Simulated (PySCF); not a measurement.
Compound: C8H10O.
Bonds: C1–C2, C2–O3, O3–C4, C4–C5 (aromatic), C5–C6 (aromatic), C6–C7 (aromatic), C7–C8 (aromatic), C8–C9 (aromatic), C4–C9 (aromatic). Hydrogens: H10, H11, H12 on C1; H13, H14 on C2; H15 on C5; H16 on C6; H17 on C7; H18 on C8; H19 on C9.

Method used: PBE0-D3(BJ)/def2-SVP geometry optimisation, gas phase (PySCF).

(1) List the bond lengths, angles and torsions at this level.

Answers

(1) 
```json
{"bond": "C1–C2", "length (pm)": "150.8"}
{"bond": "C2–O3", "length (pm)": "140.8"}
{"bond": "O3–C4", "length (pm)": "134.9"}
{"bond": "C4–C5, C4–C9", "length (pm)": "140.1"}
{"bond": "C5–C6, C8–C9", "length (pm)": "139.2"}
{"bond": "C6–C7, C7–C8", "length (pm)": "139.4"}
{"bond": "C1–H10, C1–H11, C1–H12", "length (pm)": "110.0"}
{"bond": "C2–H13, C2–H14", "length (pm)": "110.7"}
{"bond": "C5–H15, C9–H19", "length (pm)": "109.1"}
{"bond": "C6–H16, C8–H18", "length (pm)": "109.3"}
{"bond": "C7–H17", "length (pm)": "109.2"}
```

Bonds in one row agree within 1 pm and their mean is given. A selection of angles:
```json
{"angle": "C1–C2–O3", "degrees": "108.1"}
{"angle": "C2–O3–C4", "degrees": "119.2"}
{"angle": "O3–C4–C5", "degrees": "116.2"}
{"angle": "O3–C4–C9", "degrees": "124.3"}
{"angle": "C5–C4–C9", "degrees": "119.5"}
{"angle": "C4–C5–C6", "degrees": "120.2"}
{"angle": "C5–C6–C7", "degrees": "120.6"}
{"angle": "C6–C7–C8", "degrees": "119.1"}
```

Dihedral angles: C1–C2–O3–C4 180° (antiperiplanar); C2–O3–C4–C5 180° (antiperiplanar).

O3 (aryl ether oxygen) is bent (angle 119.2°). The C–O distances run from 1.349 Å (O3–C4, drawn single) to 1.408 Å (C2–O3, drawn single), a spread of 0.059 Å. The 9 heavy atoms lie in one plane (0.001 Å rms). The 6-membered ring C4–C5–C6–C7–C8–C9 has internal angles of 119.1° to 121.0° (sum 720°, against 720° for a flat polygon); it is planar, 0.00 Å rms from its mean plane, widest ring torsion 0°. The 7 C–C bonds span 1.388 Å (C5–C6, aromatic) to 1.508 Å (C1–C2, drawn single), a spread of 0.120 Å. Of the pairs four or more bonds apart, C2···H19 is among the closest relative to their van der Waals radii: 2.54 Å, 88 % of the sum of Bondi's values.

Point group: Cs (every atom within 0.08 Å of its image). Stationary, but not proved a minimum. The numbers are those of one conformer.

Time and hardware: the PBE0-D3(BJ)/def2-SVP geometry optimisation behind this (19 atoms in its input) took 80 s of wall time on one thread (processor not recorded).
